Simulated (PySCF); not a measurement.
## Bk⁸¹⁺: ionisation energy

Bk⁸¹⁺ [Ne] 3s2 3p4 [3p1/2^2 3p3/2^2, M_J = 2] → Bk⁸²⁺ [Ne] 3s2 3p3 [3p1/2^2 3p3/2^1, M_J = 3/2], as a difference of total energies. Calculation: PySCF 2.14, in an even-tempered Gaussian basis (17 s from 34 bohr⁻², ratio 2.4; 15 p from 44 bohr⁻², ratio 2.4; 4 d from 150 bohr⁻², ratio 2.6; 4 f from 220 bohr⁻², ratio 2.6); the two-component X2C-1e Hamiltonian. Correlated levels: 1s2 frozen; the 50 highest virtual spinors dropped. "Screened" scales the spin-orbit matrix elements by Boettger's factors to mimic the two-electron term; Breit and QED terms are absent.

```
                    method  ionisation energy (eV)
           GHF (spin-free)                 11717.9
          GMP2 (spin-free)                 11719.5
 GHF (screened spin-orbit)                 11383.6
GMP2 (screened spin-orbit)                 11384.4
```

Breit and QED terms and the two-electron picture change are absent.

The spin-free rows relax to the high-spin LS determinant and lack the spin-orbit shift.

The labels give the starting determinants; with spin-orbit coupling the two ends relaxed to ⟨J²⟩ = 6.00, ⟨L²⟩ = 3.44, ⟨S²⟩ = 1.48 and ⟨J²⟩ = 3.75, ⟨L²⟩ = 2.73, ⟨S²⟩ = 1.53.

For comparison: 11380 ± 160 eV (theoretical estimate listed by NIST; NIST Atomic Spectra Database, ionization energies).
